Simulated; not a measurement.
All-electron atom: Fm in [Rn] 5f12 7s2.

All-electron calculation, Dirac Kohn-Sham, PBE, spin-unpolarised, spherical densities, point nucleus; open shells are shared between the two j in proportion to 2j + 1. Program: a radial shooting solver on a logarithmic mesh with Libxc functionals.

Energy parts (hartree):
| part | energy |
|---|---|
| total | -34923.1909 |
| kinetic | 45298.5563 |
| electron-nucleus | -92523.8385 |
| Hartree | 12863.7180 |
| exchange-correlation | -561.6267 |

Orbitals (lengths in bohr, moments of r in powers of bohr; <r^-3> diverges for s and p1/2; r(max) is where P^2 peaks; r(90%) holds 90 % of the orbital's charge):
| orbital | occ. | eigenvalue (hartree) | <r^-3> | r(90%) | <r^2> | r(max) |
|---|---|---|---|---|---|---|
| 1s1/2 | 2 | -5239.248 | - | 0.0224 | 0.0002039 | 0.006885 |
| 2s1/2 | 2 | -1010.798 | - | 0.0787 | 0.002964 | 0.04243 |
| 2p1/2 | 2 | -976.5499 | - | 0.0677 | 0.002003 | 0.02950 |
| 2p3/2 | 4 | -761.3310 | 48050 | 0.0828 | 0.003160 | 0.03955 |
| 3s1/2 | 2 | -261.6485 | - | 0.191 | 0.01928 | 0.1205 |
| 3p1/2 | 2 | -246.2103 | - | 0.184 | 0.01718 | 0.1110 |
| 3p3/2 | 4 | -195.5323 | 12370 | 0.212 | 0.02321 | 0.1307 |
| 3d3/2 | 4 | -172.1809 | 2220 | 0.188 | 0.01723 | 0.09984 |
| 3d5/2 | 6 | -162.4651 | 1619 | 0.196 | 0.01880 | 0.1049 |
| 4s1/2 | 2 | -69.72310 | - | 0.399 | 0.08791 | 0.2672 |
| 4p1/2 | 2 | -62.62515 | - | 0.400 | 0.08686 | 0.2626 |
| 4p3/2 | 4 | -48.86772 | 3419 | 0.454 | 0.1126 | 0.2999 |
| 4d3/2 | 4 | -37.92779 | 586.4 | 0.456 | 0.1096 | 0.2864 |
| 4d5/2 | 6 | -35.49087 | 414.8 | 0.471 | 0.1174 | 0.2967 |
| 4f5/2 | 6 | -21.07502 | 107.6 | 0.464 | 0.1062 | 0.2476 |
| 4f7/2 | 8 | -20.39822 | 99.48 | 0.471 | 0.1098 | 0.2520 |
| 5s1/2 | 2 | -15.97858 | - | 0.799 | 0.3594 | 0.5436 |
| 5p1/2 | 2 | -13.06389 | - | 0.830 | 0.3836 | 0.5550 |
| 5p3/2 | 4 | -9.50346 | 878.8 | 0.946 | 0.4979 | 0.6293 |
| 5d3/2 | 4 | -5.30524 | 129.2 | 1.06 | 0.6024 | 0.6659 |
| 5d5/2 | 6 | -4.78009 | 89.52 | 1.10 | 0.6496 | 0.6891 |
| 5f5/2 | 5.14286 | -0.21761 | 12.12 | 1.78 | 1.525 | 0.8176 |
| 5f7/2 | 6.85714 | -0.14578 | 10.70 | 1.88 | 1.699 | 0.8354 |
| 6s1/2 | 2 | -2.19391 | - | 1.79 | 1.760 | 1.141 |
| 6p1/2 | 2 | -1.33476 | - | 2.03 | 2.221 | 1.238 |
| 6p3/2 | 4 | -0.79741 | 120.3 | 2.49 | 3.269 | 1.461 |
| 7s1/2 | 2 | -0.14943 | - | 5.73 | 16.90 | 3.196 |

The highest occupied level is 5f7/2 at -3.967 eV. The density falls to 0.001 e/bohr^3 at r = 5.01 bohr. Summed over all electrons, <r^2> = 87.95 bohr^2, which gives a Langevin (diamagnetic) susceptibility term of -69.7 x 10^-6 cm^3/mol.

The run behind this took 0.22 s on one thread (processor not recorded).
